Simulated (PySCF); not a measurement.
## Finite-field polarisability of Al- (aluminium, charge -1)

[Ne] 3s2 3p2, high-spin 3P determinant. All numbers are calculated (PySCF 2.14, the spin-free X2C one-electron Hamiltonian (Gaussian nucleus), in x2c-QZVPPall with one added diffuse shell each of s, p, d, f type (10s7p5d3f1g, 86 functions)). Frozen: [Ne]. Energy changes in a uniform field (μhartree):

```tsv
axis	F (au)	HF	MP2	CCSD	CCSD(T)
x	0.0011	-100.887	-90.687	-98.317	-99.241
x	0.0022	-403.843	-363.241	-393.598	-397.285
y	0.0007	-100.349	-88.010	-93.742	-93.916
y	0.0014	-404.706	-351.806	-376.327	-376.756
```

By symmetry the remaining axis equals y.

(1) Derive α along x at CCSD(T) from the two fields.

(2) And the mean polarisability at each level?

The polarisability of an anion needs two sets of diffuse s and p functions; this basis lacks them, so these values show the method and not the converged property.

Answers

(1) With ΔE = −αF²/2 − γF⁴/24, α = −(16 ΔE(F) − ΔE(2F))/(6F²) = 164.0 bohr³.

(2) The components xx, yy, zz at CCSD(T) are 164.0, 383.0, 383.0, the third axis being equal by symmetry to one of the two computed. Means: HF 327.9, MP2 289.5, CCSD 308.9, CCSD(T) 310.0 bohr³.
